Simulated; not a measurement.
## Which isomer of C4H2Li gives these data?

These gas-phase data were calculated for one isomer of C4H2Li at PBE-D3(BJ)/def2-SVP (harmonic, unscaled wavenumbers; equilibrium rotational constants with average atomic masses):

* rotational constants: 284.7, 2.4, 2.38 GHz
* all wavenumbers above 1500 cm⁻¹: 3059, 2994, 1980, 1736

Candidates:

(1) `[Li][C]=CC#C`, a doublet
(2) `[Li][C]=C=C=C`, a doublet

Task: Which candidate do the data belong to?

Result: Candidate (2). No mode falls between 3300 and 3560 cm⁻¹, where the ≡C–H stretch of (1) would stand.

The same quantities for all candidates:

```tsv
	rotational constants (GHz)	wavenumbers above 1500 cm⁻¹	E above the lowest, PBE-D3(BJ)/def2-SVP (kcal/mol)
(1)	26.42, 3.053, 2.736	3411, 2907, 2121, 1597	20.9
(2)	284.7, 2.4, 2.38	3059, 2994, 1980, 1736	0.0
```

Harmonic stretches to hydrogen usually lie a few per cent above observed fundamentals. Open shells are spin-unrestricted. Programs: an electronic-structure code.

Run times: 4 timed runs behind this (inputs of 7 atoms) took 24 to 77 s of wall time each, on one thread of Arm Neoverse V1. The hosts were shared, and the program was a development build.
